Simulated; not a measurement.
Task: Coulomb parameter of the 5f shell of the fermium ion Fm+ in the model configuration [Rn] 5f11.5 7s1.5, as a second difference U = [E(n + 0.5) + E(n - 0.5) - 2 E(n)] / (0.5)^2 with all orbitals relaxed. "Bare": the charge of the atom changes with n. "Screened": the 7s shell takes up the change at fixed total charge, which measures U(5f,5f) + U(7s,7s) - 2 U(5f,7s). All-electron calculation, Dirac Kohn-Sham, LDA (Slater exchange, Perdew-Wang correlation), spin-unpolarised, spherical densities, point nucleus; open shells are shared between the two j in proportion to 2j + 1. Program: a radial shooting solver on a logarithmic mesh with Libxc functionals. Estimate both.

Result: U(bare) = 13.378 eV, U(screened by 7s) = 4.350 eV.

Time and hardware: 5 timed runs behind this took 0.29 to 0.31 s of wall time each (median 0.3 s), on one thread (processor not recorded).
